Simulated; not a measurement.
Program: an electronic-structure code.

Input file:

```yaml
crystal:
  periodic: [false, false, false]
  atoms:
    - { symbol: Zr, position_ang: [-0.245222, -0.321577, -0.09034] }
    - { symbol: O, position_ang: [-0.172398, -0.012712, 1.794966] }
    - { symbol: H, position_ang: [-0.231917, -0.002605, 2.760446] }
    - { symbol: Cl, position_ang: [1.96099, -0.608337, -0.914292] }
    - { symbol: Cl, position_ang: [-1.308575, 1.523016, -1.136828] }
    - { symbol: O, position_ang: [-1.247395, -1.898122, -0.468195] }
    - { symbol: H, position_ang: [-1.768671, -2.706462, -0.568163] }
    - { symbol: H, position_ang: [1.642734, 2.789969, 1.92383] }
    - { symbol: H, position_ang: [1.222054, 2.148033, 1.969377] }
basis:
  gaussian: { orbitals: def2-SVP }
hamiltonian:
  xc: pbe
  dispersion: d4
neb:
  order_check: false
  images: 5
  f_tol: 0.03
  max_iterations: 8
  spring: 0.5
  final_atoms:
    - { symbol: Zr, position_ang: [0.26191139, 0.02216271, -0.06732549] }
    - { symbol: O, position_ang: [-0.54435752, 0.69822485, 2.04511407] }
    - { symbol: H, position_ang: [-1.01551316, 1.54497229, 1.88423899] }
    - { symbol: Cl, position_ang: [1.63355065, -0.05340811, -1.98833632] }
    - { symbol: Cl, position_ang: [-1.23348838, 1.85158947, -0.59784897] }
    - { symbol: O, position_ang: [-0.38993426, -1.74538582, 0.19050977] }
    - { symbol: H, position_ang: [-0.82799375, -2.60680513, 0.14217523] }
    - { symbol: H, position_ang: [1.7169993, 0.28544468, 1.08757401] }
    - { symbol: H, position_ang: [0.25042573, 0.91440806, 2.57469972] }
  initial_path: idpp
  optimiser: quickmin
```

Command:

```bash
$ dft run input.yaml --threads 4 --pin off --max-ram 5120MiB --backend cpu --events-out ev --progress --plain --runs-dir out
```

Q: Does this input run?

A: The program refused the input.

```
Error: YAML parse error: error: line 35 column 14: unknown variant `quickmin`, expected one of quadratic_models, fire, lbfgs
  --> <input>:35:14
   |
33 |     - { symbol: H, position_ang: [0.25042573, 0.91440806, 2.57469972] }
34 |   initial_path: idpp
35 |   optimiser: quickmin
   |              ^ unknown variant `quickmin`, expected one of quadratic_models, fire, lbfgs
```

The PBE-D4/def2-SVP path search behind this (9 atoms in its input) lasted 0.02 s of wall time on 4 threads of Arm Neoverse V1. The host was shared, so the time is rough. The program was a development build.
